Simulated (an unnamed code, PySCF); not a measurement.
Dimer: HF (SMILES F) (first 2 atoms) with CHF3 (SMILES FC(F)F); geometry from B3LYP-D3(BJ)/def2-TZVP, rigid monomers moved along the line of their centres of mass till H2···F3 is 1.83 Å.
(charge 0, multiplicity 1):
```xyz
7

F      0.250     0.233    -0.144
H     -0.025     0.914     0.423
F     -0.168     1.124     2.236
C      0.217    -0.052     2.801
F     -0.823    -0.535     3.484
F      1.210     0.211     3.652
H      0.535    -0.745     2.023
```

Interaction energies are E(AB) − E(A) − E(B) at the monomers' geometry in the complex; basis-set methods are counterpoise corrected. Rows marked so take none.

Cores are frozen in the correlated methods. CBS: X⁻³ extrapolation of the correlation energy, Hartree–Fock from the larger set. Rows in 6-31G* carry no dispersion term and start afresh at each structure (6-31G* with six Cartesian d functions).

Run with the unnamed code; PySCF for 6-31G* rows.

### Question
Give the interaction energy at the level MP2/CBS(aug-cc-pVDZ, aug-cc-pVTZ) + ΔCCSD(T)/aug-cc-pVDZ.

### Answer
-2.3 kcal/mol

### Question
Give the interaction energy at the level SCS-MP2/aug-cc-pVTZ.

### Answer
-1.4 kcal/mol

### Question
What interaction energy does B3LYP/6-31G* (no counterpoise) give?

### Answer
-6.4 kcal/mol
